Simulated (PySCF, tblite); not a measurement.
Isomers of C7H10N4, one GFN2-xTB conformer each. Single-point energies are computed at PBE0/pcSseg-1 (PySCF, gas phase, no added dispersion term), electronic only.

```json
{"SMILES": "CC[C@@H](C)n1ncc(C#N)n1", "GFN2-xTB relative energy (kcal/mol)": "0.0"}
{"SMILES": "CC(C)Cn1nncc1C#N", "GFN2-xTB relative energy (kcal/mol)": "4.6"}
{"SMILES": "CCCn1nnc(C)c1C#N", "GFN2-xTB relative energy (kcal/mol)": "1.1"}
{"SMILES": "CC(C)Cn1ncc(C#N)n1", "GFN2-xTB relative energy (kcal/mol)": "1.3"}
{"SMILES": "CC(C)(C)n1cc(C#N)nn1", "GFN2-xTB relative energy (kcal/mol)": "2.9"}
```

Conformers: `[CH3:1][CH2:2][C@@H:3]([CH3:4])[n:5]1[n:6][cH:7][c:8]([C:9]#[N:10])[n:11]1` with C1–C2–C3–C4 175°, C2–C3–N5–N6 120°; `[CH3:1][CH:2]([CH3:3])[CH2:4][n:5]1[n:6][n:7][cH:8][c:9]1[C:10]#[N:11]` with C1–C2–C4–N5 170°, C2–C4–N5–N6 99°; `[CH3:1][CH2:2][CH2:3][n:4]1[n:5][n:6][c:7]([CH3:8])[c:9]1[C:10]#[N:11]` with C1–C2–C3–N4 -178°, C2–C3–N4–N5 105°; `[CH3:1][CH:2]([CH3:3])[CH2:4][n:5]1[n:6][cH:7][c:8]([C:9]#[N:10])[n:11]1` with C1–C2–C4–N5 -66°, C2–C4–N5–N6 -76°.

Question: What does PBE0/pcSseg-1 give for the same structures?

Answer: 
| SMILES | PBE0/pcSseg-1 E (Eh) | PBE0/pcSseg-1 (kcal/mol) | GFN2-xTB (kcal/mol) | point group |
| --- | --- | --- | --- | --- |
| CC[C@@H](C)n1ncc(C#N)n1 | -491.10323 | 0.0 | 0.0 | C1 |
| CC(C)Cn1ncc(C#N)n1 | -491.10104 | 1.4 | 1.3 | C1 |
| CCCn1nnc(C)c1C#N | -491.09921 | 2.5 | 1.1 | C1 |
| CC(C)(C)n1cc(C#N)nn1 | -491.09607 | 4.5 | 2.9 | Cs |
| CC(C)Cn1nncc1C#N | -491.09164 | 7.3 | 4.6 | C1 |

Both levels put the same isomer lowest; measured from each level's own lowest isomer, the values differ by up to 2.7 kcal/mol (CC(C)Cn1nncc1C#N: 4.6 against 7.3). Neighbours under 2.5 kcal/mol apart (CC[C@@H](C)n1ncc(C#N)n1 and CC(C)Cn1ncc(C#N)n1; CC(C)Cn1ncc(C#N)n1 and CCCn1nnc(C)c1C#N; CCCn1nnc(C)c1C#N and CC(C)(C)n1cc(C#N)nn1) can change places with a better method, another conformer or zero-point energy.

Question: Which frontier levels, dipoles and rotational constants go with these structures?

Answer: 
```json
{"SMILES": "CC[C@@H](C)n1ncc(C#N)n1", "HOMO (eV, PBE0/pcSseg-1)": "-8.08", "LUMO (eV)": "-1.18", "dipole (D)": "4.90", "A, B, C (MHz)": "2068, 670.5, 652.9"}
{"SMILES": "CC(C)Cn1ncc(C#N)n1", "HOMO (eV, PBE0/pcSseg-1)": "-8.07", "LUMO (eV)": "-1.18", "dipole (D)": "5.08", "A, B, C (MHz)": "3010, 569.3, 520.8"}
{"SMILES": "CCCn1nnc(C)c1C#N", "HOMO (eV, PBE0/pcSseg-1)": "-7.78", "LUMO (eV)": "-1.50", "dipole (D)": "1.61", "A, B, C (MHz)": "1818, 798.9, 590.3"}
{"SMILES": "CC(C)(C)n1cc(C#N)nn1", "HOMO (eV, PBE0/pcSseg-1)": "-7.92", "LUMO (eV)": "-0.88", "dipole (D)": "7.67", "A, B, C (MHz)": "2801, 649.0, 595.8"}
{"SMILES": "CC(C)Cn1nncc1C#N", "HOMO (eV, PBE0/pcSseg-1)": "-8.20", "LUMO (eV)": "-1.65", "dipole (D)": "2.25", "A, B, C (MHz)": "1548, 940.3, 653.1"}
```

Question: What happens when harmonic zero-point energies from GFN2-xTB frequencies are added?

Answer: 
```tsv
SMILES	ZPE (kcal/mol)	electronic (kcal/mol)	with ZPE (kcal/mol)
CC[C@@H](C)n1ncc(C#N)n1	105.4	0.0	0.0
CC(C)Cn1ncc(C#N)n1	105.3	1.4	1.4
CCCn1nnc(C)c1C#N	104.7	2.5	1.9
CC(C)(C)n1cc(C#N)nn1	104.8	4.5	3.9
CC(C)Cn1nncc1C#N	105.2	7.3	7.1
```

The zero-point energies span 0.7 kcal/mol. The order is unchanged.

Question: As an exercise, what shares would exp(−E/RT) give at 1000 K from these electronic energies alone (no entropy, no degeneracies)?

Answer: RT = 1.987 kcal/mol: CC[C@@H](C)n1ncc(C#N)n1 52.3 %, CC(C)Cn1ncc(C#N)n1 26.2 %, CCCn1nnc(C)c1C#N 14.7 %, CC(C)(C)n1cc(C#N)nn1 5.5 %, CC(C)Cn1nncc1C#N 1.3 %.

Wall times with 21 atoms in the input, where recorded: PBE0/pcSseg-1 NMR shielding in PySCF (5 runs), 51 s to 3.3 min each. They ran on one thread of Arm Neoverse V1 (where recorded). The times give a sense of scale. Some hosts were shared, so the times are rough.
